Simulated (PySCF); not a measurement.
Compound: C6H9N.
SMILES with atom numbers: `[N:1]#[C:2][CH:3]1[CH2:4][CH2:5][CH2:6][CH2:7]1` (hydrogens: H8 on C3; H9, H10 on C4; H11, H12 on C5; H13, H14 on C6; H15, H16 on C7)

Geometry (GFN2-xTB, Å), atoms numbered from 1 in this order:
```
atom  x, y, z in Å
N1     2.7468    0.6256   -1.5667
C2     1.9982    0.4696   -0.7162
C3     1.0339    0.2669    0.3351
C4    -0.1565    1.2404    0.1741
C5    -1.2690    0.3860   -0.4277
C6    -1.0808   -0.9592    0.2664
C7     0.4355   -1.1594    0.2500
H8     1.5440    0.4303    1.2892
H9     0.1002    2.0960   -0.4503
H10   -0.4589    1.6101    1.1547
H11   -2.2560    0.8143   -0.2600
H12   -1.1156    0.2741   -1.5024
H13   -1.4422   -0.8971    1.2946
H14   -1.6068   -1.7700   -0.2346
H15    0.7397   -1.6300   -0.6871
H16    0.7800   -1.7887    1.0694
```

The calculation used PySCF 2.14.0, density-fitted response routines, TDDFT wB97X-D/def2-SVPD, vertical, gas phase, core orbitals frozen in the response.

Transition dipole moments from the ground state, in atomic units and in the frame of the coordinates above (overall signs are arbitrary), for the states with f of 0.002 or more among the lowest 8:

```csv
state,E (eV),μx,μy,μz
S2,8.191,-0.031,-0.125,-0.077
S3,8.222,-0.124,0.099,-0.033
S4,9.004,0.013,-0.287,-0.025
S5,9.042,-0.271,0.080,0.030
S7,9.344,0.047,-0.082,0.250
S8,9.557,-0.016,0.113,0.063
```

(1) Work out the oscillator strengths.

(2) Which bond between heavy atoms lies closest to the direction of the S4 transition dipole?

(3) What angle do the transition dipoles of S5 and S7 make?

Answers

(1) f = (2/3) ΔE |μ|² with ΔE in hartree (27.2114 eV).

```csv
state,|μ|² (au),|μ| (D),f
S2,0.023,0.38,0.005
S3,0.026,0.41,0.005
S4,0.083,0.73,0.018
S5,0.081,0.72,0.018
S7,0.071,0.68,0.016
S8,0.017,0.33,0.004
```

(2) C3–C7, at 25° from it; next C5–C6 at 33°.

(3) |cos θ| = |μa·μb| / (|μa| |μb|) = 0.15, so θ ≈ 81° (taken between 0 and 90°, since the signs are arbitrary).

Time: 57 s wall. Hardware: Arm Neoverse V1, one thread, shared host.

One conformer stands for the species.
